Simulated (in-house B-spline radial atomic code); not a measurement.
Inner levels of tennessine as electrons are removed. A shift is the extra binding of the orbital against the neutral atom ([Rn] 5f14 6d10 7s2 7p5). The density at the nucleus is averaged over the nuclear charge. Computed with a B-spline radial code for spherical atoms: Dirac-Hartree-Fock, average of the configuration, finite nuclei.

For ions that NIST doesn't list, the configuration is carried over from the isoelectronic series.

```json
{"ion": "Ts97+", "configuration": "[Ar] 3d2", "shift of 1s1/2 (eV)": "9835.98", "radius of 1s1/2 (bohr)": "0.0089844", "Σ<r²> (bohr²)": "0.12938", "change of density at nucleus (bohr⁻³)": "-670289"}
{"ion": "Ts98+", "configuration": "[Ar] 3d1", "shift of 1s1/2 (eV)": "10160.4", "radius of 1s1/2 (bohr)": "0.0089845", "Σ<r²> (bohr²)": "0.11813", "change of density at nucleus (bohr⁻³)": "-650356"}
{"ion": "Ts99+", "configuration": "[Ne] 3s2 3p6", "shift of 1s1/2 (eV)": "10487.5", "radius of 1s1/2 (bohr)": "0.0089845", "Σ<r²> (bohr²)": "0.10708", "change of density at nucleus (bohr⁻³)": "-630181"}
{"ion": "Ts100+", "configuration": "[Ne] 3s2 3p5", "shift of 1s1/2 (eV)": "10873.3", "radius of 1s1/2 (bohr)": "0.0089833", "Σ<r²> (bohr²)": "0.09452", "change of density at nucleus (bohr⁻³)": "-694579"}
{"ion": "Ts101+", "configuration": "[Ne] 3s2 3p4", "shift of 1s1/2 (eV)": "11261.7", "radius of 1s1/2 (bohr)": "0.008982", "Σ<r²> (bohr²)": "0.082125", "change of density at nucleus (bohr⁻³)": "-759892"}
{"ion": "Ts102+", "configuration": "[Ne] 3s2 3p3", "shift of 1s1/2 (eV)": "11652.8", "radius of 1s1/2 (bohr)": "0.0089807", "Σ<r²> (bohr²)": "0.069891", "change of density at nucleus (bohr⁻³)": "-826140"}
{"ion": "Ts103+", "configuration": "[Ne] 3s2 3p2", "shift of 1s1/2 (eV)": "12046.5", "radius of 1s1/2 (bohr)": "0.0089794", "Σ<r²> (bohr²)": "0.057815", "change of density at nucleus (bohr⁻³)": "-893330"}
{"ion": "Ts104+", "configuration": "[Ne] 3s2 3p1", "shift of 1s1/2 (eV)": "12442.8", "radius of 1s1/2 (bohr)": "0.0089781", "Σ<r²> (bohr²)": "0.045895", "change of density at nucleus (bohr⁻³)": "-961480"}
{"ion": "Ts105+", "configuration": "[Ne] 3s2", "shift of 1s1/2 (eV)": "12841.8", "radius of 1s1/2 (bohr)": "0.0089768", "Σ<r²> (bohr²)": "0.03413", "change of density at nucleus (bohr⁻³)": "-1.0306e+06"}
{"ion": "Ts106+", "configuration": "[Ne] 3s1", "shift of 1s1/2 (eV)": "?", "radius of 1s1/2 (bohr)": "?", "Σ<r²> (bohr²)": "?", "change of density at nucleus (bohr⁻³)": "?"}
{"ion": "Ts107+", "configuration": "[He] 2s2 2p6", "shift of 1s1/2 (eV)": "?", "radius of 1s1/2 (bohr)": "?", "Σ<r²> (bohr²)": "?", "change of density at nucleus (bohr⁻³)": "?"}
{"ion": "Ts108+", "configuration": "[He] 2s2 2p5", "shift of 1s1/2 (eV)": "14626", "radius of 1s1/2 (bohr)": "0.0089696", "Σ<r²> (bohr²)": "0.012137", "change of density at nucleus (bohr⁻³)": "-3.31753e+06"}
{"ion": "Ts109+", "configuration": "[He] 2s2 2p4", "shift of 1s1/2 (eV)": "15585.1", "radius of 1s1/2 (bohr)": "0.0089642", "Σ<r²> (bohr²)": "0.010323", "change of density at nucleus (bohr⁻³)": "-3.56072e+06"}
{"ion": "Ts110+", "configuration": "[He] 2s2 2p3", "shift of 1s1/2 (eV)": "16551.4", "radius of 1s1/2 (bohr)": "0.0089587", "Σ<r²> (bohr²)": "0.0085436", "change of density at nucleus (bohr⁻³)": "-3.80813e+06"}
{"ion": "Ts111+", "configuration": "[He] 2s2 2p2", "shift of 1s1/2 (eV)": "?", "radius of 1s1/2 (bohr)": "?", "Σ<r²> (bohr²)": "?", "change of density at nucleus (bohr⁻³)": "?"}
{"ion": "Ts112+", "configuration": "[He] 2s2 2p1", "shift of 1s1/2 (eV)": "18505.7", "radius of 1s1/2 (bohr)": "0.0089475", "Σ<r²> (bohr²)": "0.0050846", "change of density at nucleus (bohr⁻³)": "-4.31594e+06"}
{"ion": "Ts113+", "configuration": "[He] 2s2", "shift of 1s1/2 (eV)": "19493.7", "radius of 1s1/2 (bohr)": "0.0089418", "Σ<r²> (bohr²)": "0.0034038", "change of density at nucleus (bohr⁻³)": "-4.57649e+06"}
{"ion": "Ts114+", "configuration": "[He] 2s1", "shift of 1s1/2 (eV)": "20483.6", "radius of 1s1/2 (bohr)": "0.008941", "Σ<r²> (bohr²)": "0.0018091", "change of density at nucleus (bohr⁻³)": "-8.43418e+06"}
{"ion": "Ts115+", "configuration": "1s2", "shift of 1s1/2 (eV)": "21479.7", "radius of 1s1/2 (bohr)": "0.0089353", "Σ<r²> (bohr²)": "0.00023634", "change of density at nucleus (bohr⁻³)": "-1.23492e+07"}
{"ion": "Ts116+", "configuration": "1s1", "shift of 1s1/2 (eV)": "24501.1", "radius of 1s1/2 (bohr)": "0.0088864", "Σ<r²> (bohr²)": "0.00011688", "change of density at nucleus (bohr⁻³)": "-2.85878e+07"}
```

Fill in the row of Ts106+.

shift of 1s1/2 (eV): 13256.7; radius of 1s1/2 (bohr): 0.008976; Σ<r²> (bohr²): 0.024003; change of density at nucleus (bohr⁻³): -2.04806e+06.

Fill in the row of Ts107+.

shift of 1s1/2 (eV): 13674.1; radius of 1s1/2 (bohr): 0.008975; Σ<r²> (bohr²): 0.013985; change of density at nucleus (bohr⁻³): -3.07847e+06.

Fill in the row of Ts111+.

shift of 1s1/2 (eV): 17524.9; radius of 1s1/2 (bohr): 0.0089531; Σ<r²> (bohr²): 0.0067976; change of density at nucleus (bohr⁻³): -4.05984e+06.

Run times: 21 timed runs behind this took 0.11 to 3.8 s of wall time each (median 0.35 s), on one thread (processor not recorded).
